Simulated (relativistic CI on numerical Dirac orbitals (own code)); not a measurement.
Calculated at this level of theory: Dirac-Coulomb-Breit CI, orbitals from a KLI potential per configuration, QED by a radiative potential, unscaled Slater integrals (own radial code, finite nucleus).

The strongest absorption lines from the ground level of an ion, among the configurations computed and to levels below about 1710 eV (vacuum wavelength in Å, gf): 12.221 (0.0015), 12.365 (0.0073), 16.401 (0.79), 16.432 (1.4), 16.838 (0.01), 17.084 (0.58), 17.807 (0.18), 18.018 (0.0018).

(1) Which ion is it?
A. No⁷⁹⁺
B. Cm⁷³⁺
C. Cm⁷¹⁺
D. Th⁶⁷⁺

Results:

(1) B. Cm⁷³⁺ has 23 electrons and the ground level 3s²3p⁶3d⁵ ²D5/2; the strongest line goes to 3s²3p⁵3d⁶ ²D°5/2. The pattern of lines fixes the number of electrons, and along that sequence the line energies rise steadily with the charge (about as its square where n changes within one kind of shell, about linearly where n is kept but much faster in heavy ions where fine structure, which grows about as Z⁴, sets the gap, and irregularly where shells cross), which fixes Z. Configurations outside the model, such as inner-shell arrays, can give stronger lines. At this charge energies of transitions that change n are usually good to better than 1 %, and those within a shell (Δn = 0) to a few per cent.

LS names give the leading component of a level, which can be under half, so a name can repeat, a term be missing and a line seem to break the LS rules.

The calculation behind this took 1.5 s on one thread (processor not recorded).
